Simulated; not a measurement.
`N#[C][GeH]([Cl])[Cl]`. Charge 0, multiplicity 1. All single points use the PBE0-D4/def2-TZVP geometry.

```xyz
6

N    -2.319   -1.002   -0.252
C    -1.276   -0.523   -0.161
Ge    0.446    0.306   -0.039
Cl    1.880   -1.156   -0.597
Cl    0.733    0.848    1.992
H     0.536    1.526   -0.944
```

**Question.** What is the dipole moment at B3LYP/def2-TZVPP? (Estimate.)

**Answer.** Computed: 2.91 D, with components (2.03, 1.99, -0.64) D in this frame, pointing from negative to positive charge.

**Question.** And with PBE, r2SCAN, ωB97M-V? (An estimate is asked.)

**Answer.** Computed: PBE 2.81 D, r2SCAN 2.86 D, ωB97M-V 2.92 D.

**Question.** Give the Mulliken charges with B3LYP, r2SCAN, PBE in def2-TZVPP. (Best estimate.)

**Answer.** Computed: 
| atom | B3LYP | r2SCAN | PBE |
| --- | --- | --- | --- |
| N1 | 0.00 | -0.06 | 0.04 |
| C2 | -0.17 | -0.11 | -0.19 |
| Ge3 | 0.56 | 0.60 | 0.52 |
| Cl4 | -0.23 | -0.24 | -0.22 |
| Cl5 | -0.23 | -0.24 | -0.22 |
| H6 | 0.07 | 0.06 | 0.06 |

B3LYP here is the variant with VWN-RPA as its local correlation; programs differ in this.

Wall-clock times of runs on this molecule (6 atoms): PBE0-D4/def2-TZVPP single point, 1.1 s; B97M-V/def2-TZVPP single point, 1.9 s; PBE0-D4/def2-TZVP relaxation, 7.5 s; PBE0-D4/def2-TZVP vibrational analysis, 34 s. They ran on 4 threads of AMD EPYC 9R45. The hosts were shared, so the times are rough. The program was a development build.
